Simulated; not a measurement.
The numbers below are computed, except where a source is named.
Lr43+, configuration [Kr] 4d10 4f14. Level of theory: Dirac Kohn-Sham, relativistic LDA (MacDonald-Vosko exchange, VWN5 correlation), spin-unpolarised, spherical densities, finite nucleus; Fermi nuclear charge, rms radius 5.95 fm (estimated from 0.836 A^(1/3) + 0.57 fm) (a radial shooting solver on a logarithmic mesh with Libxc functionals).

Spin-orbit splittings of the eigenvalues, e(l+1/2) - e(l-1/2), with zeta = 2 splitting/(2l+1) and mean radii in bohr:

shell,occ.,splitting (eV),zeta (eV),<r> j=l-1/2,<r> j=l+1/2
2p,6,6716,4478,0.03755,0.04931
3p,6,1604,1069,0.1151,0.1360
3d,10,304.1,121.6,0.1163,0.1222
4p,6,457.3,304.9,0.2591,0.2962
4d,10,82.29,32.91,0.2869,0.2970
4f,14,24.29,6.939,0.2742,0.2788

Cost: the run behind this took 0.1 s of wall time on one thread (processor not recorded).
